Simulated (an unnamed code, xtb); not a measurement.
**Relative energy of two isomers of C5H7FOS**

Structure a is `CSC1=CC[C@H](F)O1`, a singlet and structure b is `CC(=O)[C@@]1(S)C[C@H]1F`, a singlet. Both are isolated molecules in the gas phase, relaxed with PBE-D3(BJ)/def2-SVP; the shapes shown needn't be the lowest conformers.

a (Å):

```xyz
15

C    -2.9167    1.4523    1.6918
C    -0.6232   -0.0139    1.3141
C     0.6698   -0.2995    1.5945
C     1.4119   -0.3762    0.2856
C     0.3963    0.2563   -0.6807
F     0.6988    1.5900   -0.8916
O    -0.8666    0.1749   -0.0428
S    -2.0133    0.0169    2.3745
H    -2.3764    2.3966    1.8968
H    -3.0626    1.3248    0.6037
H    -3.8985    1.4676    2.2012
H     1.0873   -0.4625    2.5933
H     1.6522   -1.4218   -0.0122
H     2.3566    0.2042    0.2600
H     0.3044   -0.2254   -1.6759
```

b (Å):

```yaml
atoms:
  - { symbol: C, position_ang: [-1.0526, -1.2405, -0.7840] }
  - { symbol: C, position_ang: [-0.5756, 0.1849, -0.6207] }
  - { symbol: C, position_ang: [0.9319, 0.4238, -0.6172] }
  - { symbol: C, position_ang: [1.3636, 1.8821, -0.4665] }
  - { symbol: C, position_ang: [1.4986, 0.9742, 0.6989] }
  - { symbol: F, position_ang: [0.6603, 1.1112, 1.7629] }
  - { symbol: O, position_ang: [-1.3461, 1.1191, -0.4643] }
  - { symbol: S, position_ang: [2.0137, -0.7531, -1.4602] }
  - { symbol: H, position_ang: [-2.1459, -1.2746, -0.6298] }
  - { symbol: H, position_ang: [-0.7976, -1.6236, -1.7926] }
  - { symbol: H, position_ang: [-0.5353, -1.9089, -0.0657] }
  - { symbol: H, position_ang: [1.8236, -0.2567, -2.7175] }
  - { symbol: H, position_ang: [0.5035, 2.5716, -0.4396] }
  - { symbol: H, position_ang: [2.2698, 2.2163, -0.9917] }
  - { symbol: H, position_ang: [2.4938, 0.6011, 0.9994] }
```

**Question.** Estimate which is lower in electronic energy at CCSD(T)/def2-SVP + ΔMP2/def2-TZVPP, and by roughly how much.

**Answer.** The CCSD(T)/def2-SVP + ΔMP2/def2-TZVPP calculation puts structure a lower, by 0.523 eV.

Level by level:

| level | geometry | E(b) − E(a) (eV) | departure from the last row (eV) | job, with rough time for the two |
| --- | --- | --- | --- | --- |
| PBE-D3(BJ)/def2-SVP | PBE-D3(BJ)/def2-SVP | +0.309 | −0.215 | optimisation, 58 s |
| HF/def2-SVP | PBE-D3(BJ)/def2-SVP | +0.309 | −0.214 | part of the CCSD(T) run |
| MP2/def2-SVP | PBE-D3(BJ)/def2-SVP | +0.141 | −0.383 | part of the CCSD(T) run |
| CCSD(T)/def2-SVP | PBE-D3(BJ)/def2-SVP | +0.204 | −0.319 | single point |
| CCSD(T)/def2-SVP + ΔMP2/def2-TZVPP | PBE-D3(BJ)/def2-SVP | +0.523 |  | single point, 1.8 min |

As drawn, b has 3 C–C, 1 C=O, 1 S–H in place of 1 C–S, 1 C=C, 2 C–O, 1 C–H. Structure a has a 5-membered ring, b a 3-membered ring.

None of the levels shown reverses the order. The largest departure from CCSD(T)/def2-SVP + ΔMP2/def2-TZVPP is that of MP2/def2-SVP, 0.383 eV. Levels run at GFN2-xTB geometries aren't shown. The last row adds to CCSD(T) the change of the MP2 difference between the two basis sets, here +0.319 eV, a large step that makes the value less sure.

With thermal terms from frequencies at re-optimised GFN2-xTB minima (ideal gas, soft modes damped towards free rotors, one conformer each, 298.15 K, 1 atm): the zero-point term adds −0.104 eV; ΔH is +0.440 and ΔG +0.405 eV.

The correlated steps freeze 12 core orbitals. Codes used: unnamed code, xtb 6.7.1; the last row on 4 threads of Arm Neoverse V1 on a shared host.

Wall times with 15 atoms in the input: unnamed code (10 runs), 0.22 to 44 s each. They ran on 4 threads of Arm Neoverse V1. The times give a sense of scale. The machines were shared, and the unnamed code was a development build.
